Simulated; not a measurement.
Consider the substitution at a C–Sn bond: `[CH3][SnH2][N]=C=O` + `[O]=[W](=[O])([OH])[F]` → `C[O][W](=[O])(=[O])[F]` + `O=C=[N][SnH3]`.

Gas-phase electronic energies from the program, PBE0-D4/def2-TZVP geometries. CCSD(T)/CBS is the MP2 limit (def2-TZVPP, def2-QZVPP) plus CCSD(T) − MP2 in def2-TZVPP, frozen cores. Functionals use def2-TZVPP. HSE06 is defined as in plane-wave codes. Elements past krypton have def2 core potentials. For Sn, W outer-core shells are correlated without core-valence functions, which leaves a few kJ/mol of doubt a bond. One conformer a species, not always the lowest.

`[CH3][SnH2][N]=C=O`:

Cartesian coordinates in Å:
```
C -1.240 -0.147 -1.333
Sn -0.416 0.505 0.512
N 1.533 -0.054 0.408
C 2.408 -0.503 1.094
O 3.302 -0.942 1.708
H -1.157 -1.231 -1.403
H -0.687 0.309 -2.153
H -2.290 0.138 -1.404
H -0.383 2.199 0.690
H -1.069 -0.274 1.883
```

`[O]=[W](=[O])([OH])[F]`:

```xyz
6

O    -0.357    1.869    0.403
W    -0.210    0.178    0.340
O     0.981   -0.282    1.459
O     0.330   -0.306   -1.386
F    -1.830   -0.608    0.796
H     1.087   -0.852   -1.613
```

`C[O][W](=[O])(=[O])[F]`:

Cartesian coordinates in Å:
```
C 0.494 -1.398 0.591
O 0.073 -0.053 0.607
W -0.470 1.330 -0.488
O -2.172 1.407 -0.491
O 0.024 0.990 -2.080
F 0.244 2.955 0.076
H 1.200 -1.545 1.409
H -0.370 -2.050 0.737
H 0.978 -1.636 -0.359
```

`O=C=[N][SnH3]`:

```xyz
7

O    -1.967    2.120   -0.944
C    -1.203    1.471   -0.344
N    -0.423    0.853    0.325
Sn    0.703   -0.825    0.246
H     2.221   -0.353    0.841
H    -0.080   -1.944    1.258
H     0.750   -1.323   -1.380
```

| level | ΔE (kJ/mol) | difference from CCSD(T)/CBS |
| --- | --- | --- |
| PBE-D4 | 72.9 | -10.0 |
| BLYP-D4 | 66.8 | -16.1 |
| B97M-V | 67.2 | -15.7 |
| r2SCAN0-D4 | 75.2 | -7.7 |
| HSE06-D4 | 73.9 | -9.0 |
| B2PLYP | 72.2 | -10.7 |
| PBE-QIDH | 77.1 | -5.8 |
| PBE0 | 73.8 | -9.1 |
| r2SCANh | 74.8 | -8.1 |
| CAM-B3LYP | 66.2 | -16.7 |
| LC-ωPBE | 74.0 | -8.9 |
| MP2/def2-SVP | 57.7 | -25.2 |
| SCS-MP2/def2-TZVPP | 76.0 | -6.9 |
| CCSD/def2-TZVPP | 74.6 | -8.3 |
| CCSD(T)/def2-TZVPP | 75.3 | -7.6 |
| MP2/def2-QZVPP | 87.7 | 4.8 |
| CCSD(T)/CBS | 82.9 | 0 |

Largest T1 diagnostic among the species: 0.023, so the coupled-cluster value is less sure than usual.

Leaving LDA and LC-ωPBE aside and taking each functional with its dispersion term where it has one, the values, not all of them listed here, spread over 10.8 kJ/mol, from CAM-B3LYP-D4 to PBE-QIDH. LDA lies −4.2 kJ/mol from PBE without D4. In def2-TZVPP, CCSD(T) changes the Hartree–Fock value by +16.0 kJ/mol (the triples alone add +0.7 kJ/mol) and MP2 changes it by +24.1 kJ/mol. At CCSD(T), def2-SVP lies −33.6 kJ/mol from the extrapolated value and def2-TZVPP −7.6 kJ/mol.

CCSD(T)/CBS has its own doubt, a few kJ/mol and more with outer-core shells, so smaller differences from it don't rank the levels.

Wall-clock times of runs on species here (6 to 10 atoms): BLYP-D4/def2-TZVPP single point (4 runs), 1.1 to 2.9 s each on 2 to 4 threads; PBE0-D4/def2-TZVPP single point (4 runs), 1.3 to 4 s each on 2 to 4 threads; B3LYP-D4/def2-TZVPP single point (4 runs), 1.9 to 6 s each on 2 to 4 threads; MP2/def2-QZVPP single point (4 runs), 3.3 to 20 s each on 2 to 4 threads, plus one NVIDIA H100 GPU for one of the runs; PBE0-D4/def2-TZVP relaxation (4 runs), 8.5 s to 1.9 min each on 2 to 4 threads, plus one NVIDIA H100 GPU for one of the runs; CCSD(T)/def2-TZVPP single point (4 runs), 3.5 s to 7.4 min each on 2 to 4 threads, plus one NVIDIA H100 GPU for one of the runs. They ran on AMD EPYC 7R13 or Arm Neoverse V2. The hosts and some GPUs were shared with other jobs. The program was a development build.
